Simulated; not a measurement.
Task: Coulomb parameter of the 4f shell of the promethium ion Pm+ in the model configuration [Xe] 4f4 5d1 6s1, as a second difference U = [E(n + 0.5) + E(n - 0.5) - 2 E(n)] / (0.5)^2 with all orbitals relaxed. "Bare": the charge of the atom changes with n. "Screened": the 5d shell takes up the change at fixed total charge, which measures U(4f,4f) + U(5d,5d) - 2 U(4f,5d). Calculated with a radial shooting solver on a logarithmic mesh with Libxc functionals: scalar-relativistic Kohn-Sham, r2SCAN, spin-unpolarised, spherical densities, finite nucleus; meta-GGA in the generalised Kohn-Sham scheme; Fermi nuclear charge, rms radius 4.962 fm. Estimate both.

Result: U(bare) = 14.878 eV, U(screened by 5d) = 4.666 eV, against the Slater integral F0(4f,4f) = 26.601 eV with frozen orbitals.

Time and hardware: 5 timed runs behind this needed 0.12 to 0.15 s of wall time each (median 0.13 s), on one thread of Intel Xeon Platinum 8375C. The hosts were shared with other jobs.
